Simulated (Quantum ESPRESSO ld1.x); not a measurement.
Ionisation ladder of californium, from Cf XXIII to Cf XLIV. Each ion is in the ground configuration listed by NIST, and IE = E(next ion) - E(this ion). Calculated with ld1.x of Quantum ESPRESSO 7.5: scalar-relativistic Kohn-Sham, revPBE, spin-unpolarised, spherical densities, point nucleus.

\begin{tabular}{lrrrrrrrrr}
species & configuration & E (hartree) & IE, Delta-SCF (eV) & -e(HOMO) (eV) & HOMO & <r> HOMO (bohr) & IE, NIST (eV) & kind & error (eV) \\ \hline
Cf XXIII & [Xe] 4f14 5d8 & -32780.001 & 606.35 & 590.83 & 5d & 0.703 & 597 & theory & +9.3 \\
Cf XXIV & [Xe] 4f14 5d7 & -32757.718 & 638.50 & 622.81 & 5d & 0.697 & 630 & theory & +8.5 \\
Cf XXV & [Xe] 4f14 5d6 & -32734.253 & 671.04 & 655.17 & 5d & 0.691 & 662 & theory & +9.0 \\
Cf XXVI & [Xe] 4f14 5d5 & -32709.593 & 703.94 & 687.92 & 5d & 0.685 & 695 & theory & +8.9 \\
Cf XXVII & [Xe] 4f14 5d4 & -32683.724 & 737.21 & 721.02 & 5d & 0.679 & 744 & theory & -6.8 \\
Cf XXVIII & [Xe] 4f14 5d3 & -32656.632 & 770.82 & 754.48 & 5d & 0.673 & 778 & theory & -7.2 \\
Cf XXIX & [Xe] 4f14 5d2 & -32628.305 & 804.77 & 788.29 & 5d & 0.668 & 814 & theory & -9.2 \\
Cf XXX & [Xe] 4f14 5d1 & -32598.730 & 839.04 & 822.41 & 5d & 0.663 & 847 & theory & -8.0 \\
Cf XXXI & [Xe] 4f14 & -32567.896 & 1032.0 & 1014.3 & 5p & 0.609 & 1010 & theory & +22.0 \\
Cf XXXII & [Kr] 4d10 4f14 5s2 5p5 & -32529.970 & 1069.5 & 1051.6 & 5p & 0.606 & 1050 & theory & +19.5 \\
Cf XXXIII & [Kr] 4d10 4f14 5s2 5p4 & -32490.666 & 1107.2 & 1089.2 & 5p & 0.602 & 1090 & theory & +17.2 \\
Cf XXXIV & [Kr] 4d10 4f14 5s2 5p3 & -32449.978 & 1145.0 & 1127.0 & 5p & 0.598 & 1120 & theory & +25.0 \\
Cf XXXV & [Kr] 4d10 4f14 5s2 5p2 & -32407.899 & 1183.1 & 1165.0 & 5p & 0.595 & 1250 & theory & -66.9 \\
Cf XXXVI & [Kr] 4d10 4f14 5s2 5p1 & -32364.420 & 1221.4 & 1203.2 & 5p & 0.591 & 1300 & theory & -78.6 \\
Cf XXXVII & [Kr] 4d10 4f14 5s2 & -32319.534 & 1430.5 & 1410.4 & 5s & 0.541 & 1420 & theory & +10.5 \\
Cf XXXVIII & [Kr] 4d10 4f14 5s1 & -32266.966 & 1472.8 & 1452.6 & 5s & 0.538 & 1470 & theory & +2.8 \\
Cf XXXIX & [Kr] 4d10 4f14 & -32212.840 & 1752.1 & 1716.9 & 4f & 0.301 & 1620 & theory & +132.1 \\
Cf XL & [Kr] 4d10 4f13 & -32148.450 & 1824.7 & 1788.9 & 4f & 0.298 & 1700 & theory & +124.7 \\
Cf XLI & [Kr] 4d10 4f12 & -32081.393 & 1898.4 & 1862.1 & 4f & 0.296 & 1790 & theory & +108.4 \\
Cf XLII & [Kr] 4d10 4f11 & -32011.629 & 1973.1 & 1936.3 & 4f & 0.293 & 1880 & theory & +93.1 \\
Cf XLIII & [Kr] 4d10 4f10 & -31939.118 & 2048.9 & 2011.6 & 4f & 0.290 & 1960 & theory & +88.9 \\
Cf XLIV & [Kr] 4d10 4f9 & -31863.822 & 2125.7 & 2088.0 & 4f & 0.288 & 2050 & theory & +75.7 \\
\end{tabular}

Reference values: NIST Atomic Spectra Database (exp. = measured, semi-emp. = semi-empirical, theory = theoretical value adopted there). The ionisation energy per charge of the ion left behind rises most, in proportion, at Cf XXXI ([Xe] 4f14), from 27.968 to 33.291 eV. Spin polarisation and multiplet splitting are left out, so open shells lie too high by an amount that depends on their filling. Spin-orbit splitting is averaged out at the scalar-relativistic level.

Beside tabulated values, note that spin-unpolarised runs miss the spin-polarisation part of the exchange energy of open shells, and scalar-relativistic runs lack spin-orbit coupling.

Run times: 23 timed runs behind this took 0.69 to 0.86 s of wall time each (median 0.75 s), on one thread of Intel Xeon at 2.6 GHz. The hosts were shared with other jobs, which can slow a run.
